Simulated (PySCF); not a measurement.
Input for PySCF:
```python
from pyscf import gto, scf, mp

mol = gto.Mole()
mol.atom = '''
    F     0.018890    1.091872   -0.247236
    O    -0.022432   -0.002760    0.568977
    F     0.001050   -1.089418   -0.258521
'''
mol.basis = 'cc-pvtz'
mol.charge = 0
mol.spin = 0
mol.verbose = 4
mol.build()

mf = scf.RHF(mol)
mf.kernel()

pt = mp.MP2(mf, frozen=3)
pt.kernel()
print('E(MP2) = %.10f' % pt.e_tot)
mf.analyze()
```

Question: Give the total energy at the level MP2/cc-pVTZ (PySCF).

Answer: -274.3153 Eh

Question: Give the MP2 correlation energy at the level MP2/cc-pVTZ.

Answer: -0.7516 Eh

Question: What is the computed SCF-reference HOMO-LUMO gap (MP2/cc-pVTZ)?

Answer: 19.82 eV
